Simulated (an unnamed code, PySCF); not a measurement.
Reaction (SMILES): C[SiH2]O[SiH2]C -> [CH2][SiH2]O[SiH2]C + H atom (the C-H bond at the site shown breaks; other sites are not compared here)
Structures are relaxed separately at B3LYP-D3(BJ)/def2-TZVP in the unnamed code, one conformer each, not searched for the lowest.

Wanted: bond dissociation energy (enthalpy at 298 K, with B3LYP-D3(BJ) rigid-rotor harmonic-oscillator terms from PySCF), in kJ/mol. Cores are frozen in the correlated levels unless marked. UHF or UKS for open shells. Spin-orbit coupling is left out. Non-relativistic. Basis-set limits of correlation are two-point, X^-3; Hartree-Fock from the larger set.

| level | program | bond dissociation energy (kJ/mol) |
|---|---|---|
| revPBE/def2-TZVPD | unnamed code | 402.3 |
| r2SCAN-D4/def2-TZVPD | unnamed code + dftd4 | 404.7 |

Task: What does CCSD(T)/CBS(cc-pV(T+d)Z,cc-pV(Q+d)Z) (unnamed code) give?

Result: 426.2 kJ/mol
